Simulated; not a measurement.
A nucleus of charge 103.8 with 104 electrons, configuration [Rn] 5f14 6d2 7s2.

Method: Dirac Kohn-Sham, BLYP, spin-unpolarised, spherical densities, finite nucleus; open shells fill j = l - 1/2 first; Fermi nuclear charge, rms radius 5.95 fm (estimated from 0.836 A^(1/3) + 0.57 fm); computed with a radial shooting solver on a logarithmic mesh with Libxc functionals.

Energy parts (eV):
part                       energy
total                 -1048065.15
kinetic                1388134.52
electron-nucleus      -2803245.86
Hartree                 383509.87
exchange-correlation    -16463.68

Orbitals (lengths in bohr, moments of r in powers of bohr):
orbital,occ.,eigenvalue (eV),<r>,<r^4>
1s1/2,2,-156349.6,0.01128,1.001e-07
2s1/2,2,-30646.17,0.04641,0.00001266
2p1/2,2,-29740.42,0.03676,6.884e-06
2p3/2,4,-22621.01,0.04874,0.00001660
3s1/2,2,-8020.485,0.1218,0.0004506
3p1/2,2,-7590.717,0.1134,0.0003710
3p3/2,4,-5899.631,0.1348,0.0007012
3d3/2,4,-5224.759,0.1153,0.0004297
3d5/2,6,-4910.040,0.1214,0.0005097
4s1/2,2,-2180.274,0.2621,0.008654
4p1/2,2,-1976.436,0.2584,0.008507
4p3/2,4,-1509.758,0.2985,0.01485
4d3/2,4,-1189.464,0.2912,0.01456
4d5/2,6,-1108.608,0.3024,0.01679
4f5/2,6,-686.5932,0.2835,0.01490
4f7/2,8,-663.6423,0.2889,0.01593
5s1/2,2,-512.9992,0.5279,0.1356
5p1/2,2,-426.4045,0.5411,0.1535
5p3/2,4,-301.4112,0.6243,0.2723
5d3/2,4,-174.9306,0.6757,0.4017
5d5/2,6,-156.6687,0.7034,0.4733
6s1/2,2,-73.1102,1.152,3.174
6p1/2,2,-46.2939,1.271,4.971
6p3/2,4,-26.4123,1.557,11.64
5f5/2,6,-15.4316,0.9404,2.364
5f7/2,8,-12.5196,0.9726,2.831
7s1/2,2,-4.2840,3.413,292.9
6d3/2,2,-0.9309,2.930,321.0
6d5/2,0,-0.2093,3.543,989.6

The highest occupied level is 6d3/2 at -0.931 eV. Summed over all electrons, <r^2> = 93.78 bohr^2, which gives a Langevin (diamagnetic) susceptibility term of -74.3 x 10^-6 cm^3/mol.

Timing: the run behind this took 0.32 s of wall time on one thread (processor not recorded).
